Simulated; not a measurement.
Reactions of H$_{8}$S$_{2}$Si$_{3}$ (`[SiH3]S[SiH2]S[SiH3]`).

Calculated with an electronic-structure code (gas phase, PBE0-D4/def2-TZVP geometries, no zero-point term in ΔE). CCSD(T)/CBS is the MP2 limit (def2-TZVPP, def2-QZVPP) plus CCSD(T) − MP2 in def2-TZVPP, frozen cores. This one scheme is used for every species. Functionals use def2-TZVPP. Elements past krypton have def2 core potentials. For Ge, Sn outer-core shells are correlated without core-valence functions, which leaves a few kJ/mol of doubt a bond. Scalar relativity is left out up to krypton. Each species was taken in one conformer, which may not be the lowest. Close contacts that the SMILES don't draw, and that count in the energies: H···Al 1.98 Å in `[CH3][AlH][SiH2]S[SiH3]`.

| reaction | CCSD(T)/CBS(def2) (kcal/mol) |
| --- | --- |
| `[SiH3]S[SiH2]S[SiH3]` + NH₃ → `N[SiH2]S[SiH3]` + `[SiH3]S` | 5.6 |
| `[SiH3]S[SiH2]S[SiH3]` + `C#[C][AlH][F]` → `C#C[SiH2]S[SiH3]` + `[F][AlH][S][SiH3]` | ? |
| `[SiH3]S[SiH2]S[SiH3]` + `[OH][GeH2][SiH3]` → `[SiH3][O][GeH2][SiH3]` + `[SiH3]S[SiH2]S` | ? |
| `[SiH3]S[SiH2]S[SiH3]` + H₂O → `O[SiH2]S[SiH3]` + `[SiH3]S` | -4.7 |
| `[SiH3]S[SiH2]S[SiH3]` + `C#[C][AlH][CH3]` → `[CH3][AlH][SiH2]S[SiH3]` + `C#CS[SiH3]` | 38.5 |
| `[SiH3]S[SiH2]S[SiH3]` + `[OH][GeH2][OH]` → `[OH][GeH2][O][SiH3]` + `[SiH3]S[SiH2]S` | -8.2 |
| `[SiH3]S[SiH2]S[SiH3]` + H₂S → `[SiH3]S[SiH2]S` + `[SiH3]S` | ? |
| `[SiH3]S[SiH2]S[SiH3]` + H–F → `F[SiH2]S[SiH3]` + `[SiH3]S` | -13.8 |
| `[SiH3]S[SiH2]S[SiH3]` + `C=C(C)CN` → `NC[SiH2]S[SiH3]` + `C=C(C)S[SiH3]` | 24.1 |
| `[SiH3]S[SiH2]S[SiH3]` + `C[S][Sn][OH]` → `C[S][Sn][O][SiH3]` + `[SiH3]S[SiH2]S` | -9.1 |

**Question.** Fill in the missing values. (Estimate.)

**Answer.** The calculation gave: `[SiH3]S[SiH2]S[SiH3]` + `C#[C][AlH][F]` → `C#C[SiH2]S[SiH3]` + `[F][AlH][S][SiH3]`: -5.2 kcal/mol; `[SiH3]S[SiH2]S[SiH3]` + `[OH][GeH2][SiH3]` → `[SiH3][O][GeH2][SiH3]` + `[SiH3]S[SiH2]S`: -7.9 kcal/mol; `[SiH3]S[SiH2]S[SiH3]` + H₂S → `[SiH3]S[SiH2]S` + `[SiH3]S`: +3.9 kcal/mol.

Largest T1 diagnostic: 0.016, for `C[S][Sn][OH]`.

Wall-clock times of runs on species here (2 to 14 atoms): PBE0-D4/def2-TZVPP single point (25 runs), 0.15 to 8 s each on 2 to 4 threads, plus one NVIDIA H100 GPU for 3 of the runs; MP2/def2-QZVPP single point (19 runs), 4.8 to 46 s each on 2 to 4 threads, plus one NVIDIA H100 GPU for 3 of the runs; PBE0-D4/def2-TZVP relaxation (25 runs), 0.6 s to 2.4 min each on 2 to 4 threads, plus one NVIDIA H100 GPU for 3 of the runs; PBE0-D4/def2-TZVP vibrational analysis (14 runs), 0.8 s to 8.5 min each on 2 to 4 threads. They ran on various AMD EPYC, Arm Neoverse and Intel Xeon processors (where recorded). Some hosts and some GPUs were shared, and the program was a development build.
